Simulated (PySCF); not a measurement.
Bonds: B1-N2, N2-C3, N2-C4, N2-C5. B1 carries H15, H16, H17; C3 carries H6, H7, H8; C4 carries H9, H10, H11; C5 carries H12, H13, H14.

PySCF 2.14 calculation with shielding tensors at KT2/pcSseg-1 (GIAO) and PBE0-D3(BJ)/def2-SVP structure; single conformer, no solvent, non-relativistic Hamiltonian, fast rotation and ring inversion assumed for equivalent nuclei.

Scale: 13C (σref 183.22) and 1H (σref 31.18) vs TMS; BF3·OEt2 for 11B (σref 99.90); 15N (σref 264.30) vs NH3 (reference shieldings calculated alike).

```tsv
atoms	nucleus	count	δ (ppm)
B1	11B	1	-10.8
C3/C4/C5	13C	3	?
H15/H16/H17	1H	3	2.33
N2	15N	1	62.9
H6/H7/H8/H9/H10/H11/H12/H13/H14	1H	9	?
```

Problem. Complete the table.

Solution. 
- C3/C4/C5: 55.2 ppm, carbon bonded to N, 3 H
- H6/H7/H8/H9/H10/H11/H12/H13/H14: 2.51 ppm, hydrogen on a carbon bonded to N

Hydrogens on boron are broadened and split by 11B (spin 3/2, 80 %) and 10B (spin 3). Shifts are as computed. Against solution values, carbons near 30 ppm lie about +2 ppm off and those near 130 ppm about -5 ppm. Of 1211 compounds with measured shifts, 218 miss one by over three times the rms of a fit or turn the order of signals round; such compounds aren't used in these exercises. Experimental scales use liquid or dissolved standards, which lie at an offset from isolated NH3 (liquid NH3: subtract about 20 ppm).

Timing: the KT2/pcSseg-1 NMR shielding run behind this (17 atoms in its input) took 53 s (wall time) on one thread of AMD EPYC, with a peak memory of 0.73 GiB. The host was shared with other jobs, which can slow a run.
